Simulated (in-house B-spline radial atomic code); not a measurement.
Ionisation energies with and without relativity, with size and susceptibility from the Dirac run. Dirac energy differences include first-order Breit, QED and recoil terms. NIST's values go from ground level to ground level; the uncertainty of those that are theory runs from under 0.1 % in few-electron ions to several per cent in heavy many-electron ones. Computed with an all-electron radial atomic-structure program (B-spline basis): non-relativistic Hartree-Fock and Dirac-Hartree-Fock, averages of the configuration (point nuclei without relativity, finite nuclei with it).

| ion | configuration | configuration after | ionisation non-relativistic (eV) | ionisation Dirac Breit and QED (eV) | tabulated value (eV) | tabulated kind | radius at density 0.001 (bohr) | diamagnetic susceptibility (10⁻⁶ cm³/mol) |
| --- | --- | --- | --- | --- | --- | --- | --- | --- |
| C2+ | [He] 2s2 | [He] 2s1 | 45.78 | 45.80 | 47.88778 | measured | 2.805 | -3.6569 |
| Sr2+ | [Ar] 3d10 4s2 4p6 | [Ar] 3d10 4s2 4p5 | 42.13 | 42.22 | 42.88353 | measured | 3.332 | -20.846 |
| Nb2+ | [Kr] 4d3 | [Kr] 4d2 | 23.77 | 23.41 | 25.04 | semi-empirical | 3.622 | -24.513 |
| Ba2+ | [Kr] 4d10 5s2 5p6 | [Kr] 4d10 5s2 5p5 | 35.35 | 35.58 | 35.8438 | measured | 3.751 | -35.088 |
| Ta2+ | [Xe] 4f14 5d3 | [Xe] 4f14 5d2 | 23.22 | 22.34 | 23.1 | tabulated theory | 3.74 | -32.55 |
| Ir2+ | [Xe] 4f14 5d7 | [Xe] 4f14 5d6 | 29.93 | 28.83 | 28 | tabulated theory | 3.577 | -33.373 |
| Pt2+ | [Xe] 4f14 5d8 | [Xe] 4f14 5d7 | 31.62 | 30.45 | 29 | tabulated theory | 3.52 | -33.265 |
| Pu2+ | [Rn] 5f6 | [Rn] 5f5 | 24.71 | 18.26 | 21.1 | semi-empirical | 3.731 | -44.876 |
| Md2+ | [Rn] 5f13 | [Rn] 5f12 | 33.41 | 24.12 | 24.3 | semi-empirical | 3.444 | -40.687 |
| No2+ | [Rn] 5f14 | [Rn] 5f13 | 34.58 | 24.85 | 25.8 | semi-empirical | 3.411 | -40.132 |
| Bh2+ | [Rn] 5f14 6d4 7s1 | [Rn] 5f14 6d4 | 19.69 | 25.18 | 26.7 | semi-empirical | 4.065 | -48.804 |

Cost: 44 timed runs behind this took 0.02 to 2.3 s of wall time each (median 0.28 s), on one thread (processor not recorded).
